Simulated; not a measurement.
`C[N](C)[Sc]([F])[O][SiH3]` + `O[SiH3]` → `[F][Sc]([O][SiH3])[O][SiH3]` + `CNC`  (ligand exchange at the Sc–N bond)

Gas-phase electronic energies from the program, PBE0-D4/def2-TZVP geometries. CCSD(T)/CBS is the MP2 limit (def2-TZVPP, def2-QZVPP) plus CCSD(T) − MP2 in def2-TZVPP, frozen cores. DFT in def2-TZVPP. B3LYP here is the variant with VWN-RPA as its local correlation; programs differ in this. HSE06 is defined as in plane-wave codes. For Sc outer-core shells are correlated without core-valence functions, which leaves a few kJ/mol of doubt a bond. Scalar relativity is left out up to krypton. One conformer a species, not always the lowest.

Task: Is it downhill or uphill in electronic energy at CCSD(T)/CBS, and by how much? (An estimate is asked.)

Result: Computed: Downhill: ΔE = -91.8 kJ/mol.

Task: What do these levels give: PBE-D4, B3LYP-D4, HSE06-D4, BHLYP-D4, B2PLYP, PBE0, HF/def2-SVP, CCSD(T)/def2-SVP, HF/def2-TZVPP, MP2/def2-TZVPP, CCSD(T)/def2-TZVPP, MP2/CBS(def2)? (Best estimate.)

Result: Computed: PBE-D4 -79.6, B3LYP-D4 -89.0, HSE06-D4 -86.2, BHLYP-D4 -98.7, B2PLYP -94.2, PBE0 -89.9, HF/def2-SVP -121.7, CCSD(T)/def2-SVP -104.0, HF/def2-TZVPP -117.7, MP2/def2-TZVPP -90.2, CCSD(T)/def2-TZVPP -91.7, MP2/CBS(def2) -90.3 kJ/mol.

Largest T1 diagnostic among the species: 0.015.

From PBE to PBE0 (25 % exact exchange), in def2-TZVPP and without D4, ΔE moves by −6.6 kJ/mol. In def2-TZVPP, CCSD(T) changes the Hartree–Fock value by +26.1 kJ/mol (the triples alone add +4.8 kJ/mol) and MP2 changes it by +27.5 kJ/mol.

Wall times of runs on species here (6 to 16 atoms): CCSD(T)/def2-SVP single point (4 runs), 0.4 to 2.5 s each on 2 threads, plus one NVIDIA H100 GPU for 2 of the runs; PBE0-D4/def2-TZVP vibrational analysis (4 runs), 22 s to 3.4 min each on 2 threads, plus one NVIDIA H100 GPU for 2 of the runs. The processor was AMD EPYC 7R13 (where recorded). Some hosts and some GPUs were shared, so the times are rough. The program was a development build.
